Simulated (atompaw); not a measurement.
**Building the PAW (atompaw) potential for thallium (Tl) (PBE, scalar-relativistic).**

atompaw 4.2.0.5 input, output lines left out:

```
Tl 81
GGA-PBE scalarrelativistic loggrid 2001 logderivrange -5 5 251
6 6 5 4 0 0
6 0 0
6 1 0
0 0 0
c
c
c
c
c
v
c
c
c
c
v
c
c
v
c
2
2.85 2.75 1.90 2.15
y
-2
n
y
1.2
n
y
-1.6
n
custom rrkj gramschmidtortho besselshape
3 0 troulliermartins
2.85
2.85
2.85
2.85
2.30
2.30
```

All-electron outer shells of the reference configuration (PBE, scalar-relativistic, ld1.x):

| shell | level (eV) | outermost node (bohr) | outermost maximum (bohr) |
| --- | --- | --- | --- |
| 5p | -105.46 | 0.50 | 0.91 |
| 5d | -44.32 | 0.53 | 1.11 |
| 6s | -35.02 | 1.04 | 1.95 |
| 6p | -24.53 | 1.21 | 2.41 |

Problem. Is a potential produced?

Solution. No. atompaw 4.2.0.5 stopped with "atompaw: The overlap operator has at least one negative eigenvalue!": the overlap operator built from these waves and projectors is not positive definite.

Cost: the atompaw run behind this lasted 17 s of wall time on one thread (processor not recorded).
